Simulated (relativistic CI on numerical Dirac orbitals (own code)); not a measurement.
Electric-dipole lines of Fr³⁰⁺

Method of calculation: Dirac-Coulomb-Breit CI, KLI orbitals optimised for each configuration, model QED (radiative potential, 1s self-energy scaled to tabulated hydrogen-like ionisation energies), unscaled Slater integrals (own radial code, finite nucleus).

CI space (outside the closed core [Ar] 3d10): 4s2 4p6 4d10 4f11, 4s2 4p6 4d10 4f10 5s, 4s2 4p6 4d9 4f12, 4s2 4p6 4d10 4f9 5s2, 4s2 4p6 4d10 4f10 5p, 4s2 4p6 4d8 4f13, 4s2 4p6 4d10 4f9 5s 5p, 4s2 4p6 4d10 4f9 5p2, 4s2 4p6 4d10 4f10 5d, 4s2 4p5 4d10 4f12, 4s2 4p6 4d9 4f10 5s2, 4s2 4p6 4d9 4f11 5s, 4s 4p6 4d10 4f12, 4s2 4p6 4d10 4f10 6s, 4s2 4p4 4d10 4f13, 4s2 4p5 4d9 4f13, 4p6 4d10 4f13, 4s 4p6 4d9 4f13, 4s 4p6 4d10 4f11 5s, 4s 4p5 4d10 4f13. Levels of other configurations are missing.

| λ vac (nm) | Lower | Upper | A (s⁻¹) | log gf | S velocity/length |
| --- | --- | --- | --- | --- | --- |
| 20.071 | 4s2 4p6 4d10 4f10 5s 6I_17/2 [42] | 4s2 4p6 4d10 4f10 5p 4K°_17/2 [250] | 1.35e+10 | 0.17 | 0.75 |
| 20.300 | 4s2 4p6 4d10 4f10 5s 4K_17/2 [55] | 4s2 4p6 4d10 4f10 5p 4K°_17/2 [265] | 1.21e+10 | 0.13 | 0.77 |
| 20.316 | 4s2 4p6 4d10 4f10 5s 6I_15/2 [48] | 4s2 4p6 4d10 4f10 5p 4K°_15/2 [257] | 1.22e+10 | 0.08 | 0.74 |
| 20.403 | 4s2 4p6 4d10 4f10 5s 4M_21/2 [78] | 4s2 4p6 4d10 4f10 5p 4L°_19/2 [287] | 2.20e+10 | 0.44 | 0.55 |
| 20.425 | 4s2 4p6 4d10 4f10 5s 6I_13/2 [47] | 4s2 4p6 4d10 4f10 5p 4G°_11/2 [256] | 1.65e+10 | 0.09 | 0.65 |
| 20.437 | 4s2 4p6 4d10 4f10 5s 4L_19/2 [67] | 4s2 4p6 4d10 4f10 5p 4K°_17/2 [277] | 2.13e+10 | 0.38 | 0.58 |
| 20.495 | 4s2 4p6 4d10 4f10 5s 4K_17/2 [55] | 4s2 4p6 4d10 4f10 5p 4I°_15/2 [264] | 2.07e+10 | 0.32 | 0.60 |
| 20.495 | 4s2 4p6 4d10 4f10 5s 6I_17/2 [42] | 4s2 4p6 4d10 4f10 5p 6H°_15/2 [247] | 2.20e+10 | 0.35 | 0.62 |
| 20.553 | 4s2 4p6 4d10 4f10 5s 4I_15/2 [75] | 4s2 4p6 4d10 4f10 5p 4I°_13/2 [283] | 1.99e+10 | 0.25 | 0.62 |
| 20.573 | 4s2 4p6 4d10 4f10 5s 4G_11/2 [44] | 4s2 4p6 4d10 4f10 5p 4F°_9/2 [251] | 2.25e+10 | 0.15 | 0.66 |
| 20.582 | 4s2 4p6 4d10 4f10 5s 6I_15/2 [48] | 4s2 4p6 4d10 4f10 5p 6H°_13/2 [254] | 1.96e+10 | 0.24 | 0.63 |
| 20.591 | 4s2 4p6 4d10 4f10 5s 4K_13/2 [76] | 4s2 4p6 4d10 4f10 5p 4L°_15/2 [284] | 1.91e+10 | 0.29 | 0.92 |
| 20.607 | 4s2 4p6 4d10 4f10 5s 2L_15/2 [94] | 4s2 4p6 4d10 4f10 5p 2M°_17/2 [302] | 1.98e+10 | 0.36 | 0.92 |
| 20.634 | 4s2 4p6 4d10 4f10 5s 6I_11/2 [50] | 4s2 4p6 4d10 4f10 5p 4H°_13/2 [258] | 1.70e+10 | 0.18 | 0.89 |
| 20.699 | 4s2 4p6 4d10 4f10 5s 4I_15/2 [58] | 4s2 4p6 4d10 4f10 5p 4K°_17/2 [265] | 1.89e+10 | 0.34 | 0.93 |
| 20.746 | 4s2 4p6 4d10 4f10 5s 2L_17/2 [73] | 4s2 4p6 4d10 4f10 5p 2M°_19/2 [279] | 1.94e+10 | 0.40 | 0.94 |
| 20.756 | 4s2 4p6 4d10 4f10 5s 2M_19/2 [84] | 4s2 4p6 4d10 4f10 5p 2N°_21/2 [290] | 2.11e+10 | 0.48 | 0.95 |
| 20.769 | 4s2 4p6 4d10 4f10 5s 2G_9/2 [45] | 4s2 4p6 4d10 4f10 5p 4G°_11/2 [252] | 1.81e+10 | 0.15 | 0.86 |
| 20.847 | 4s2 4p6 4d10 4f10 5s 4I_15/2 [43] | 4s2 4p6 4d10 4f10 5p 4K°_17/2 [250] | 1.85e+10 | 0.34 | 0.93 |
| 20.885 | 4s2 4p6 4d10 4f10 5s 4I_13/2 [51] | 4s2 4p6 4d10 4f10 5p 4K°_15/2 [257] | 1.20e+10 | 0.10 | 0.92 |

Terms are leading LS components. Brackets give the number of a level in order of energy, since labels repeat. The list gives strong lines, with weight on those to low levels, among the lowest 400 of 9793 levels, so that lines to higher ones, which can be the strongest, are missing. Levels whose partners in the same complex of configurations lie outside the list can be far off, and so can their lines. Rates are taken at the computed energies, electric ones in the length gauge. A velocity-to-length ratio far from 1 marks an uncertain rate.

At this charge energies of transitions that change n are usually good to better than 1 %, and those within a shell (Δn = 0) to a few per cent. Terms inside the open d or f shell come out 10 to 20 % too wide with unscaled integrals.

LS names give the leading component of a level, which can be under half, so a name can repeat, a term be missing and a line seem to break the LS rules.

Timing: the run behind this took 16 s (wall time) on one thread (processor not recorded).
